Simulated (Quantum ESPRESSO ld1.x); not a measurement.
All-electron atom: Rn XII in [Xe] 4f14 5d7.

Calculated with ld1.x of Quantum ESPRESSO 7.5: scalar-relativistic Kohn-Sham, revPBE, spin-unpolarised, spherical densities, point nucleus.

Energy parts (eV):
| part | energy |
|---|---|
| total | -640078.0 |
| kinetic | 734773.0 |
| electron-nucleus | -1593141.0 |
| Hartree | 229545.7 |
| exchange-correlation | -11255.7 |

Orbitals (lengths in bohr, moments of r in powers of bohr; r(90%) holds 90 % of the orbital's charge):
[
 {"orbital": "1s", "occ.": "2", "eigenvalue (eV)": "-98838.0", "<r^4>": "2.775e-07", "r(90%)": "0.0277", "<r^2>": "0.0003147"},
 {"orbital": "2s", "occ.": "2", "eigenvalue (eV)": "-18146.6", "<r^4>": "0.00003925", "r(90%)": "0.0985", "<r^2>": "0.004746"},
 {"orbital": "2p", "occ.": "6", "eigenvalue (eV)": "-15407.2", "<r^4>": "0.00003375", "r(90%)": "0.0947", "<r^2>": "0.004119"},
 {"orbital": "3s", "occ.": "2", "eigenvalue (eV)": "-4586.15", "<r^4>": "0.001396", "r(90%)": "0.239", "<r^2>": "0.03044"},
 {"orbital": "3p", "occ.": "6", "eigenvalue (eV)": "-3811.87", "<r^4>": "0.001598", "r(90%)": "0.248", "<r^2>": "0.03195"},
 {"orbital": "3d", "occ.": "10", "eigenvalue (eV)": "-3072.46", "<r^4>": "0.001227", "r(90%)": "0.233", "<r^2>": "0.02650"},
 {"orbital": "4s", "occ.": "2", "eigenvalue (eV)": "-1228.95", "<r^4>": "0.02940", "r(90%)": "0.510", "<r^2>": "0.1432"},
 {"orbital": "4p", "occ.": "6", "eigenvalue (eV)": "-975.345", "<r^4>": "0.03988", "r(90%)": "0.551", "<r^2>": "0.1650"},
 {"orbital": "4d", "occ.": "10", "eigenvalue (eV)": "-697.429", "<r^4>": "0.05169", "r(90%)": "0.590", "<r^2>": "0.1824"},
 {"orbital": "4f", "occ.": "14", "eigenvalue (eV)": "-394.502", "<r^4>": "0.06913", "r(90%)": "0.634", "<r^2>": "0.1936"},
 {"orbital": "5s", "occ.": "2", "eigenvalue (eV)": "-373.920", "<r^4>": "0.5713", "r(90%)": "1.07", "<r^2>": "0.6393"},
 {"orbital": "5p", "occ.": "6", "eigenvalue (eV)": "-297.536", "<r^4>": "0.9025", "r(90%)": "1.20", "<r^2>": "0.7989"},
 {"orbital": "5d", "occ.": "7", "eigenvalue (eV)": "-210.528", "<r^4>": "1.742", "r(90%)": "1.42", "<r^2>": "1.093"},
 {"orbital": "6s", "occ.": "0", "eigenvalue (eV)": "-162.144", "<r^4>": "8.224", "r(90%)": "2.07", "<r^2>": "2.469"},
 {"orbital": "6p", "occ.": "0", "eigenvalue (eV)": "-136.987", "<r^4>": "13.07", "r(90%)": "2.33", "<r^2>": "3.114"}
]

The highest occupied level is 5d at -210.53 eV. Summed over all electrons, <r^2> = 20.09 bohr^2, which gives a Langevin (diamagnetic) susceptibility term of -15.9 x 10^-6 cm^3/mol.

Cost: the calculation behind this took 0.76 s on one thread (processor not recorded).
